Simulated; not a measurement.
The structure below was handed to an optimiser as a first guess. C2H10Si3 (intended: SMILES C1C[SiH2][SiH2][SiH2]1), every atom displaced at random, sigma 0.45 A.

```xyz
15

C     -1.7887    -0.0032    -0.2950
C     -1.0856    -0.9048    -0.3450
Si     0.9610    -0.8814     0.5366
Si     1.6003     0.7711     0.4984
Si    -0.7898     1.3945     0.0563
H     -1.2997     0.1473    -0.9983
H     -0.7151    -0.3300    -1.9528
H     -1.7898    -1.8122    -1.0028
H     -1.6894    -0.9454     1.1455
H      1.3009    -2.5489    -0.1869
H      0.8935    -1.7378     1.6847
H      3.5250     1.2167    -0.0676
H      0.9317     1.0571     2.3985
H     -0.7849     2.6160     0.2475
H      0.7305     1.9610    -1.7192
```
Charge 0, spin multiplicity 1.

### Question
What does the optimisation end at, by PBE0-D3(BJ)/def2-TZVP, restricted?

### Answer
After 16 energy evaluations the energy has fallen by 677.5 kcal/mol and it is the intended molecule with like atoms exchanged. Against the start: No longer counted as bonds: C2–H6 (1.26 → 2.19 Å). Newly counted as bonds: C1–H9 (1.72 → 1.10 Å), C2–H7 (1.75 → 1.10 Å), C2–H8 (1.32 → 1.09 Å), Si3–H10 (1.85 → 1.49 Å), Si4–H12 (2.06 → 1.49 Å), Si4–H13 (2.03 → 1.49 Å), Si5–H15 (2.41 → 1.49 Å). The end point is a minimum.

Final geometry:
```xyz
15

C     -1.4443     0.1354    -0.2864
C     -0.6565    -1.1066    -0.7289
Si     0.8065    -1.4373     0.4303
Si     1.6032     0.7424     0.7781
Si    -0.3223     1.6607    -0.1991
H     -2.2887     0.3288    -0.9558
H     -0.2576    -0.9616    -1.7396
H     -1.3023    -1.9891    -0.7784
H     -1.8731    -0.0232     0.7100
H      1.7759    -2.3989    -0.1624
H      0.3043    -2.0072     1.7135
H      2.8551     1.0575     0.0392
H      1.7799     1.0892     2.2137
H     -0.9634     2.7781     0.5466
H     -0.0170     2.1316    -1.5807
```

Another start of this set ends 12.0 kcal/mol lower at this level (C1[SiH2]C[SiH2][SiH2]1; Cs). Bonds are judged by distance (1.2 times the sum of covalent radii, 1.32 for bridging hydrogen, 1.5 where pieces are held stiffly; atoms across a flat four-ring of two O, N, S or halogen bridges, and doubly bridged s-block atoms, are not joined).
